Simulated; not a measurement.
Reactions of CH$_{5}$In, SMILES `[CH3][InH2]`.

Computed with an electronic-structure code on PBE0-D4/def2-TZVP structures; ΔE is electronic, products minus reactants. CBS: MP2 limit from def2 TZ/QZ plus the TZ coupled-cluster correction, frozen cores. This one scheme is used for every species. Elements past krypton have def2 core potentials. For Br, Ga, Ge, In, Mg outer-core shells are correlated without core-valence functions, which leaves a few kJ/mol of doubt a bond. Scalar relativity is left out up to krypton. Each species was taken in one conformer, which may not be the lowest.

Task: Order these by ΔE at CCSD(T)/CBS, lowest first. (Best estimate.)
A. `[CH3][InH2]` + `[NH2][Mg][OH]` → `C[O][Mg][NH2]` + `[InH3]`
B. `[CH3][InH2]` + HBr → `[Br][InH2]` + CH₄
C. `[CH3][InH2]` + `N=C=O` → `O=C=[N][InH2]` + CH₄
D. `[CH3][InH2]` + `[SH][GeH3]` → `C[S][GeH3]` + `[InH3]`
E. `[CH3][InH2]` + `[NH2][GaH][OH]` → `[OH][GaH][NH][InH2]` + CH₄
F. `[CH3][InH2]` + `[SiH3]N[SiH3]` → `[SiH3][N]([SiH3])[InH2]` + CH₄
G. `[CH3][InH2]` + `N=C(O)O` → `N=C(O)[O][InH2]` + CH₄

Result: B (-1.84 eV), C (-1.15 eV), G (-0.95 eV), F (-0.80 eV), E (-0.70 eV), D (+0.41 eV), A (+0.90 eV).

Largest T1 diagnostic: 0.018, for `N=C=O`.

Wall-clock times of runs on species here: PBE0-D4/def2-TZVP vibrational analysis (17 runs), 1.7 s to 3.5 min each. They ran on 2 to 4 threads of various AMD EPYC, Arm Neoverse and Intel Xeon processors (where recorded), plus one NVIDIA H100 GPU for one of the runs. Some shared hosts and GPUs; development build.
